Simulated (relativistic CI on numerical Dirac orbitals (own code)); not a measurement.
**Calculated levels, Cf LIII**

These numbers are calculated, not measured: Dirac-Coulomb-Breit CI, orbitals from a KLI potential per configuration, model QED, unscaled Slater integrals (own radial code, finite nucleus).

Configuration list (outside the closed core [Ar] 3d10): 4s2.4p6.4d10, 4s2.4p6.4d9.4f, 4s2.4p5.4d10.4f, 4s.4p6.4d10.4f, 4s2.4p6.4d9.5s, 4s2.4p6.4d9.5p, 4s2.4p6.4d9.5d, 4s2.4p5.4d10.5s, 4p6.4d10.4f2, 4p6.4d9.4f3, 4p5.4d10.4f3, 4p6.4d9.4f2.5s, 4p6.4d9.4f2.5p, 4p6.4d9.4f2.5d. Double excitations out of closed p, d and f shells are left out; levels of such configurations are missing from the list, as are those of other unlisted configurations, and high levels can miss mixing partners. These lack a partner that the ground configuration has and come out too high: 4s2.4p5.4d10.5s.

```csv
No.,Configuration,Term,J,E (Ry),%,Next component (%)
1,4s2.4p6.4d10,1S,0,0.000,100,
2,4s2.4p6.4d9.4f,3P°,0,22.615,100,
3,4s2.4p6.4d9.4f,3P°,1,23.000,71,28 3D°
4,4s2.4p6.4d9.4f,3H°,5,23.394,55,41 1H°
5,4s2.4p6.4d9.4f,3D°,2,23.495,53,26 3F°
6,4s2.4p6.4d9.4f,3F°,3,23.801,56,17 3D°
7,4s2.4p6.4d9.4f,3G°,4,23.867,50,25 1G°
8,4s2.4p6.4d9.4f,3H°,6,24.823,100,
9,4s2.4p6.4d9.4f,1D°,2,24.944,51,32 3P°
10,4s2.4p6.4d9.4f,3F°,4,25.393,66,31 1G°
11,4s2.4p6.4d9.4f,3G°,5,25.587,81,17 1H°
12,4s2.4p6.4d9.4f,3D°,3,25.667,47,43 1F°
13,4s2.4p6.4d9.4f,3D°,1,26.498,62,26 3P°
14,4s2.4p6.4d9.4f,3H°,4,28.815,82,15 1G°
15,4s2.4p6.4d9.4f,3F°,2,29.058,49,40 1D°
16,4s2.4p6.4d9.4f,3G°,3,29.633,69,26 1F°
17,4s2.4p6.4d9.4f,3D°,2,30.286,43,42 3P°
18,4s2.4p6.4d9.4f,3H°,5,30.628,44,41 1H°
19,4s2.4p6.4d9.4f,3F°,3,30.959,40,35 3D°
20,4s2.4p6.4d9.4f,3G°,4,31.071,47,29 1G°
21,4s2.4p6.4d9.4f,1P°,1,32.688,88,9 3D°
22,4s2.4p5.4d10.4f,3D,1,50.026,100,
23,4s2.4p5.4d10.4f,3G,4,50.538,55,41 1G
24,4s2.4p5.4d10.4f,3D,2,50.588,60,39 3F
25,4s2.4p5.4d10.4f,3F,3,50.894,52,23 3G
26,4s2.4p5.4d10.4f,3G,5,51.945,100,
27,4s2.4p5.4d10.4f,1F,3,52.311,45,41 3D
28,4s2.4p5.4d10.4f,3F,4,52.674,70,25 1G
29,4s2.4p5.4d10.4f,1D,2,52.825,64,19 3D
30,4s2.4p6.4d9.5s,3D,3,66.434,100,
31,4s2.4p6.4d9.5s,1D,2,66.565,58,42 3D
32,4s2.4p6.4d9.5s,3D,1,72.007,100,
33,4s2.4p6.4d9.5s,3D,2,72.090,58,42 1D
34,4s2.4p6.4d9.5p,3P°,2,72.723,50,34 3D°
35,4s2.4p6.4d9.5p,3F°,3,72.818,45,33 1F°
36,4s2.4p6.4d9.5p,3F°,2,78.321,76,18 1D°
37,4s2.4p6.4d9.5p,3D°,1,78.531,49,32 1P°
38,4s2.4p5.4d10.4f,3G,3,79.368,72,20 1F
39,4s2.4p5.4d10.4f,3F,2,80.069,44,35 1D
40,4s2.4p5.4d10.4f,3D,3,81.053,53,31 3F
41,4s2.4p5.4d10.4f,3G,4,81.231,41,34 1G
42,4s2.4p6.4d9.5p,3F°,4,84.492,100,
43,4s2.4p6.4d9.5p,1D°,2,84.574,48,40 3P°
44,4s2.4p6.4d9.5p,1P°,1,84.599,59,33 3P°
45,4s2.4p6.4d9.5p,3D°,3,84.814,72,27 1F°
46,4s2.4p6.4d9.5p,3P°,0,89.832,100,
47,4s2.4p6.4d9.5p,3P°,1,90.114,48,43 3D°
48,4s2.4p6.4d9.5p,3F°,3,90.154,53,40 1F°
49,4s2.4p6.4d9.5p,3D°,2,90.312,53,21 1D°
50,4s.4p6.4d10.4f,3F°,2,93.233,100,
51,4s.4p6.4d10.4f,3F°,3,93.446,74,26 1F°
52,4s2.4p5.4d10.5s,3P°,2,93.532,98,1 4s2.4p6.4d9.5p 3P°
53,4s2.4p5.4d10.5s,1P°,1,93.725,66,33 3P°
54,4s2.4p6.4d9.5d,3P,1,93.871,47,39 3S
55,4s2.4p6.4d9.5d,3G,4,94.083,51,41 1G
56,4s2.4p6.4d9.5d,3D,2,94.191,50,28 3P
57,4s2.4p6.4d9.5d,3F,3,94.314,49,22 1F
58,4s.4p6.4d10.4f,3F°,4,94.883,100,
59,4s.4p6.4d10.4f,1F°,3,95.321,74,26 3F°
60,4s2.4p6.4d9.5d,1P,1,96.254,56,25 3S
61,4s2.4p6.4d9.5d,3G,5,96.329,100,
62,4s2.4p6.4d9.5d,3D,3,96.564,61,36 1F
63,4s2.4p6.4d9.5d,1D,2,96.594,48,43 3P
64,4s2.4p6.4d9.5d,3F,4,96.663,81,19 1G
65,4s2.4p6.4d9.5d,3P,0,97.560,81,19 1S
66,4s2.4p6.4d9.5d,3G,3,99.636,82,17 1F
67,4s2.4p6.4d9.5d,3D,1,99.637,53,38 1P
68,4s2.4p6.4d9.5d,3F,2,99.953,66,30 1D
69,4s2.4p6.4d9.5d,1S,0,101.648,81,19 3P
70,4s2.4p6.4d9.5d,3P,1,101.821,52,27 3S
```

Energies count from the lowest computed level; ° marks odd parity.

The mean weight of the leading LS term, summed over parents, in these 70 levels is 66 %, and that of the leading jj configuration (from the same eigenvectors) 98 %, so jj coupling describes them better and the LS labels are nominal.

At this charge energies of transitions that change n are usually good to better than 1 %, and those within a shell (Δn = 0) to a few per cent.

LS names give the leading component of a level, which can be under half, so a name can repeat, a term be missing and a line seem to break the LS rules.

Cost: the calculation behind this took 2 s (wall time) on one thread of Intel Xeon Platinum 8375C (Ice Lake). The host was shared with other jobs, which can slow a run.
